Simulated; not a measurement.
Question: The mean radii <r> (bohr) of the occupied orbitals of an atom or ion are listed with their occupations. All-electron calculation, scalar-relativistic Kohn-Sham, r2SCAN, spin-polarised, spherical densities, finite nucleus; meta-GGA in the generalised Kohn-Sham scheme; Fermi nuclear charge, rms radius of each element as measured or else 0.836 A^(1/3) + 0.57 fm. Program: a radial shooting solver on a logarithmic mesh with Libxc functionals.

orbital  occ.      <r>
1s down     1  0.01161
1s up       1  0.01161
2s down     1  0.04868
2s up       1  0.04868
2p down     3  0.04691
2p up       3  0.04691
3s down     1   0.1260
3s up       1   0.1260
3p down     3   0.1328
3p up       3   0.1328
3d down     5   0.1216
3d up       5   0.1216
4s down     1   0.2701
4s up       1   0.2701
4p down     3   0.2955
4p up       3   0.2955
4d down     5   0.3054
4d up       5   0.3054
4f down     7   0.2946
4f up       7   0.2946
5s down     1   0.5476
5s up       1   0.5476
5p down     3   0.6224
5p up       3   0.6224
5d down     5   0.7168
5d up       5   0.7168
6s down     1    1.211
6s up       1    1.211
6p down     3    1.546
6p up       3    1.546
5f up       7    1.044
5f down     7    1.043
7f up       1    15.44

Name the element and its charge. Open shells, if any, are filled with parallel spins first.

Answer: Z = 102, nobelium, charge +1: No+ in [Rn] 5f14 7f1. The 1s radius gives Z: for a bare nucleus <r> = (2 gamma + 1)/(2Z) with gamma = sqrt(1 - (Z/c)^2), 0.01145 bohr for Z = 102, and screening makes it slightly larger (0.01161 here). The occupations add up to 101, and the charge is Z minus that.

Timing: the calculation behind this took 0.36 s of wall time on one thread (processor not recorded).
